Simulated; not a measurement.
`[BH2][GaH][O]C` + `O[Si](O)(O)O` → `BO[Si](O)(O)O` + `C[O][GaH2]`  (cleavage of the B–Ga bond)

Gas-phase electronic energies from the program, PBE0-D4/def2-TZVP geometries. CCSD(T)/CBS adds triple-zeta CCSD(T) − MP2 to the extrapolated MP2 energy (def2 sets, frozen cores). This one scheme is used for every species. DFT in def2-TZVPP. B3LYP here is the variant with VWN-RPA as its local correlation; programs differ in this. HSE06 is defined as in plane-wave codes. For Ga outer-core shells are correlated without core-valence functions, which leaves a few kJ/mol of doubt a bond. Scalar relativity is left out up to krypton. One conformer a species, not always the lowest.

```
             level  ΔE (kJ/mol)  difference from CCSD(T)/CBS
       LDA (SPW92)       -149.8                         -9.3
         r2SCAN-D4       -147.4                         -6.9
          B3LYP-D4       -150.3                         -9.8
          HSE06-D4       -141.4                         -0.9
          BHLYP-D4       -152.4                        -11.9
          PBE-QIDH       -144.2                         -3.7
               PBE       -139.0                          1.5
         CAM-B3LYP       -152.3                        -11.8
           LC-ωPBE       -141.4                         -0.9
RPA@PBE/def2-TZVPP       -144.2                         -3.7
       HF/def2-SVP       -164.0                        -23.5
      MP2/def2-SVP       -172.7                        -32.2
    MP2/def2-TZVPP       -148.0                         -7.5
SCS-MP2/def2-TZVPP       -148.7                         -8.2
     HF/def2-QZVPP       -156.7                        -16.2
     MP2/CBS(def2)       -144.2                         -3.7
       CCSD(T)/CBS       -140.5                            0
```

Largest T1 diagnostic among the species: 0.015.

In def2-TZVPP, CCSD(T) changes the Hartree–Fock value by +9.9 kJ/mol (the triples alone add −0.8 kJ/mol) and MP2 changes it by +6.2 kJ/mol. At CCSD(T), def2-SVP lies −28.9 kJ/mol from the extrapolated value and def2-TZVPP −3.8 kJ/mol.

CCSD(T)/CBS has its own doubt, a few kJ/mol and more with outer-core shells, so smaller differences from it don't rank the levels.

Wall times of runs on species here (8 to 11 atoms): LC-wPBE/def2-TZVPP single point (4 runs), 1.9 to 4.5 s each; PBE0-D4/def2-TZVPP single point (4 runs), 2 to 5 s each; B3LYP-D4/def2-TZVPP single point (4 runs), 3.1 to 8 s each; MP2/def2-QZVPP single point (3 runs), 15 to 31 s each; PBE0-D4/def2-TZVP relaxation (4 runs), 34 to 77 s each; PBE0-D4/def2-TZVP vibrational analysis (4 runs), 94 s to 4.1 min each. They ran on 2 to 4 threads of Arm Neoverse V1 or Arm Neoverse V2 (where recorded). Some hosts were shared, and the program was a development build.
